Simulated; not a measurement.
Species: Rb IV. Configuration: [Ar] 3d10 4s2 4p4. All-electron calculation, non-relativistic Kohn-Sham, PBE, spin-polarised, spherical densities, point nucleus; open shells are filled with parallel spins first (spin-orbit coupling, left out, can overturn this in heavy ions); relativity is left out, which matters for an element this heavy. Program: a radial shooting solver on a logarithmic mesh with Libxc functionals.

Normalised radial functions P(r) = r R(r), r in bohr:

| r | 3p down | 3d up | 3d down |
|---|---|---|---|
| 0.002015 | 0.0022 | 0.0000 | 0.0000 |
| 0.002624 | 0.0037 | 0.0000 | 0.0000 |
| 0.003417 | 0.0062 | 0.0000 | 0.0000 |
| 0.004413 | 0.0102 | 0.0001 | 0.0001 |
| 0.005747 | 0.0168 | 0.0002 | 0.0002 |
| 0.007483 | 0.0276 | 0.0004 | 0.0004 |
| 0.009666 | 0.0443 | 0.0007 | 0.0007 |
| 0.01259 | 0.0711 | 0.0016 | 0.0016 |
| 0.01639 | 0.1124 | 0.0033 | 0.0033 |
| 0.02134 | 0.1738 | 0.0070 | 0.0070 |
| 0.02757 | 0.2582 | 0.0139 | 0.0139 |
| 0.0359 | 0.3747 | 0.0279 | 0.0280 |
| 0.04674 | 0.5178 | 0.0545 | 0.0546 |
| 0.06086 | 0.6697 | 0.1029 | 0.1030 |
| 0.07862 | 0.7868 | 0.1830 | 0.1833 |
| 0.1024 | 0.8103 | 0.3151 | 0.3155 |
| 0.1333 | 0.6534 | 0.5092 | 0.5098 |
| 0.1736 | 0.2591 | 0.7619 | 0.7628 |
| 0.2242 | -0.3209 | 1.0323 | 1.0334 |
| 0.292 | -0.9675 | 1.2713 | 1.2725 |
| 0.3802 | -1.4181 | 1.3842 | 1.3854 |
| 0.4911 | -1.4853 | 1.3137 | 1.3149 |
| 0.6395 | -1.1843 | 1.0658 | 1.0665 |
| 0.8327 | -0.7138 | 0.7233 | 0.7225 |
| 1.084 | -0.3151 | 0.3993 | 0.3961 |
| 1.401 | -0.1005 | 0.1768 | 0.1734 |
| 1.824 | -0.0198 | 0.0555 | 0.0537 |
| 2.375 | -0.0022 | 0.0115 | 0.0110 |
| 3.092 | -0.0001 | 0.0014 | 0.0013 |
| 3.994 | 0.0000 | 0.0001 | 0.0001 |
| 5.201 | 0.0000 | 0.0000 | 0.0000 |

3p down: eigenvalue -257.65 eV, 1 radial node at r = 0.196 bohr, <r> = 0.523 bohr, 90 % of the charge inside 0.794 bohr. 3d up: eigenvalue -141.69 eV, 0 radial nodes, <r> = 0.523 bohr, 90 % of the charge inside 0.850 bohr. 3d down: eigenvalue -141.35 eV, 0 radial nodes, <r> = 0.522 bohr, 90 % of the charge inside 0.847 bohr.

Cost: the calculation behind this took 0.11 s of wall time on one thread (processor not recorded).
